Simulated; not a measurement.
The numbers below are computed, except where a source is named.
Species: P. Configuration: [Ne] 3s2 3p3. Code: a radial shooting solver on a logarithmic mesh with Libxc functionals. Model: Dirac Kohn-Sham, LDA (Slater exchange, Perdew-Zunger correlation), spin-unpolarised, spherical densities, finite nucleus; open shells fill j = l - 1/2 first; Fermi nuclear charge, rms radius 3.1889 fm.

Normalised radial functions P(r) = r R(r) (large component), r in bohr:

r,2p3/2,4s1/2
0.01052,0.0110,0.0204
0.01403,0.0190,0.0257
0.01856,0.0322,0.0316
0.02476,0.0546,0.0380
0.03302,0.0915,0.0441
0.04404,0.1502,0.0483
0.05827,0.2375,0.0487
0.07772,0.3687,0.0424
0.1037,0.5492,0.0267
0.1383,0.7763,0.0000
0.1829,1.0199,-0.0343
0.244,1.2445,-0.0698
0.3254,1.3705,-0.0908
0.434,1.3315,-0.0800
0.5743,1.1189,-0.0302
0.7659,0.7782,0.0521
1.022,0.4287,0.1337
1.363,0.1762,0.1681
1.803,0.0518,0.1220
2.404,0.0091,-0.0072
3.207,0.0008,-0.1771
4.277,0.0000,-0.3218
5.659,0.0000,-0.3837
7.548,0.0000,-0.3513
10.07,0.0000,-0.2564
13.43,0.0000,-0.1524
17.77,0.0000,-0.0750
23.7,0.0000,-0.0282

2p3/2: eigenvalue -124.16 eV, 0 radial nodes, <r> = 0.487 bohr, 90 % of the charge inside 0.816 bohr. 4s1/2 (empty): eigenvalue -0.372 eV, 3 radial nodes at r = 0.138, 0.644, 2.37 bohr, <r> = 7.79 bohr, 90 % of the charge inside 12.4 bohr.

Run time: the run behind this took 0.08 s of wall time on one thread (processor not recorded).
